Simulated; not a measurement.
All-electron atom: Yb3+ in [Xe] 4f13 (the NIST ground configuration). All-electron calculation, scalar-relativistic Kohn-Sham, SCAN, spin-polarised, spherical densities, finite nucleus; open shells are filled with parallel spins first (spin-orbit coupling, left out, can overturn this in heavy ions); meta-GGA in the generalised Kohn-Sham scheme; Fermi nuclear charge, rms radius 5.3108 fm. Program: a radial shooting solver on a logarithmic mesh with Libxc functionals.

X-ray form factor f0, the Fourier transform of the density (f0(0) = 67):

| sin(theta)/lambda (1/angstrom) | f0 (electrons) |
|---|---|
| 0.05 | 66.413 |
| 0.1 | 64.736 |
| 0.15 | 62.190 |
| 0.2 | 59.071 |
| 0.25 | 55.674 |
| 0.3 | 52.243 |
| 0.4 | 45.856 |
| 0.5 | 40.427 |
| 0.6 | 35.880 |
| 0.8 | 28.707 |
| 1 | 23.491 |
| 1.25 | 19.174 |
| 1.5 | 16.500 |
| 2 | 13.013 |

The calculation behind this took 0.33 s (wall time) on one thread (processor not recorded).
